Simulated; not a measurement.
Problem. Ionisation ladder of thorium, from Th LXVII to Th LXXXVIII. Each ion is in the ground configuration listed by NIST, and IE = E(next ion) - E(this ion). All-electron calculation, Dirac Kohn-Sham, PBE, spin-unpolarised, spherical densities, point nucleus; open shells are shared between the two j in proportion to 2j + 1. Program: a radial shooting solver on a logarithmic mesh with Libxc functionals.

species      configuration  IE, Delta-SCF (eV)  -e(HOMO) (eV)   HOMO  <r> HOMO (bohr)
Th LXVII          [Ar] 3d6              7728.3         7567.6  3d5/2            0.136
Th LXVIII         [Ar] 3d5              7902.5         7739.9  3d5/2            0.135
Th LXIX           [Ar] 3d4              8078.0         7913.6  3d5/2            0.134
Th LXX            [Ar] 3d3              8254.8         8088.6  3d5/2            0.133
Th LXXI           [Ar] 3d2              8432.9         8264.9  3d5/2            0.133
Th LXXII          [Ar] 3d1              8612.2         8442.5  3d5/2            0.132
Th LXXIII             [Ar]              9544.8         9155.9  3p3/2            0.149
Th LXXIV      [Ne] 3s2 3p5                   ?         9315.1  3p3/2            0.148
Th LXXV       [Ne] 3s2 3p4              9869.8         9474.8  3p3/2            0.147
Th LXXVI      [Ne] 3s2 3p3             10032.8         9634.8  3p3/2            0.147
Th LXXVII     [Ne] 3s2 3p2             10195.7         9794.8  3p3/2            0.146
Th LXXVIII    [Ne] 3s2 3p1             10358.3         9954.7  3p3/2            0.146
Th LXXIX          [Ne] 3s2             11392.3        11312.3  3s1/2            0.141
Th LXXX           [Ne] 3s1             11552.7        11472.3  3s1/2            0.140
Th LXXXI              [Ne]               25319          23912  2p3/2           0.0563
Th LXXXII     [He] 2s2 2p5               25764          24343  2p3/2           0.0560
Th LXXXIII    [He] 2s2 2p4                   ?          24775  2p3/2           0.0557
Th LXXXIV     [He] 2s2 2p3                   ?          25209  2p3/2           0.0554
Th LXXXV      [He] 2s2 2p2               27108          25643  2p3/2           0.0551
Th LXXXVI     [He] 2s2 2p1               27556          26078  2p3/2           0.0548
Th LXXXVII        [He] 2s2               30827          30627  2s1/2           0.0563
Th LXXXVIII       [He] 2s1                   ?          31024  2s1/2           0.0561

Estimate the withheld Delta-SCF values.

Solution. Th LXXIV: 9707.1 eV (NIST 9370); Th LXXXIII: 26211 eV (NIST 24940); Th LXXXIV: 26659 eV (NIST 25360); Th LXXXVIII: 31216 eV (NIST 31123).

Beside tabulated values, note that spin-unpolarised runs miss the spin-polarisation part of the exchange energy of open shells.

Cost: 23 timed runs behind this needed 0.02 to 0.07 s of wall time each (median 0.05 s), on one thread (processor not recorded).
